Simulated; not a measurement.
Fr LXXXII, configuration [He] 2s2 2p2 (the NIST ground configuration). All-electron calculation, scalar-relativistic Kohn-Sham, exchange-only LDA, spin-polarised, spherical densities, point nucleus; open shells are filled with parallel spins first (spin-orbit coupling, left out, can overturn this in heavy ions). Program: a radial shooting solver on a logarithmic mesh with Libxc functionals.

Unscreened Slater integrals over Kohn-Sham orbitals (hartree). They are taken over the spin-up orbitals.

\begin{tabular}{lr}
integral & value \\ \hline
F0(2p,2p) & 16.575 \\
F2(2p,2p) & 7.8350 \\
F0(2p,2s) & 15.596 \\
G1(2p,2s) & 8.9810 \\
F0(2p,1s) & 22.598 \\
G1(2p,1s) & 4.4087 \\
F0(2s,2s) & 15.004 \\
F0(2s,1s) & 21.406 \\
G0(2s,1s) & 2.3244 \\
F0(1s,1s) & 64.849 \\
\end{tabular}

Derived for the open shells (J is the average intra-shell exchange parameter used in DFT+U). 2p: J = F2/5 = 1.567 hartree.

Timing: the run behind this took 0.06 s (wall time) on one thread (processor not recorded).
